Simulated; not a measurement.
Species: Ar3+. Configuration: [Ne] 3s2 3p3.

All-electron calculation, scalar-relativistic Kohn-Sham, PBE, spin-polarised, spherical densities, point nucleus; open shells are filled with parallel spins first. Program: a radial shooting solver on a logarithmic mesh with Libxc functionals.

Energy parts (eV):
| part | energy |
|---|---|
| total | -14317.101 |
| kinetic | 14395.067 |
| electron-nucleus | -33480.013 |
| Hartree | 5571.961 |
| exchange-correlation | -804.116 |

Orbitals (lengths in bohr, moments of r in powers of bohr; <r^-3> diverges for s and p1/2):
1s up: occ. 1; eigenvalue (eV) -3170.127; <r> 0.08573; <r^2> 0.009889; <1/r> 17.69
1s down: occ. 1; eigenvalue (eV) -3169.375; <r> 0.08572; <r^2> 0.009885; <1/r> 17.70
2s up: occ. 1; eigenvalue (eV) -345.0770; <r> 0.4134; <r^2> 0.2029; <1/r> 3.559
2s down: occ. 1; eigenvalue (eV) -344.3828; <r> 0.4132; <r^2> 0.2025; <1/r> 3.558
2p up: occ. 3; eigenvalue (eV) -278.3081; <r> 0.3757; <r^-3> 127.5; <r^2> 0.1754; <1/r> 3.461
2p down: occ. 3; eigenvalue (eV) -277.3260; <r> 0.3756; <r^-3> 127.3; <r^2> 0.1751; <1/r> 3.459
3s up: occ. 1; eigenvalue (eV) -67.3483; <r> 1.286; <r^2> 1.892; <1/r> 1.079
3s down: occ. 1; eigenvalue (eV) -62.6158; <r> 1.296; <r^2> 1.928; <1/r> 1.076
3p up: occ. 3; eigenvalue (eV) -51.6147; <r> 1.387; <r^-3> 14.30; <r^2> 2.229; <1/r> 0.9771
3p down: occ. 0; eigenvalue (eV) -47.0755; <r> 1.410; <r^-3> 14.09; <r^2> 2.319; <1/r> 0.9662
3d up: occ. 0; eigenvalue (eV) -29.1605; <r> 1.645; <r^-3> 0.9821; <r^2> 3.237; <1/r> 0.7515
3d down: occ. 0; eigenvalue (eV) -25.3748; <r> 1.734; <r^-3> 0.9294; <r^2> 3.640; <1/r> 0.7247
4s up: occ. 0; eigenvalue (eV) -22.1850; <r> 3.070; <r^2> 10.58; <1/r> 0.4414

The highest occupied level is 3p up at -51.615 eV. Summed over all electrons, <r^2> = 11.98 bohr^2, which gives a Langevin (diamagnetic) susceptibility term of -9.49 x 10^-6 cm^3/mol. For comparison, the ionisation energy in NIST's Atomic Spectra Database is 59.6 eV (semi-empirical). In exact Kohn-Sham theory the highest level is minus the ionisation energy, but local and semilocal functionals leave it too shallow, through self-interaction and a potential that decays too fast; potentials with the right tail come closer.

The run behind this took 0.11 s on one thread (processor not recorded).
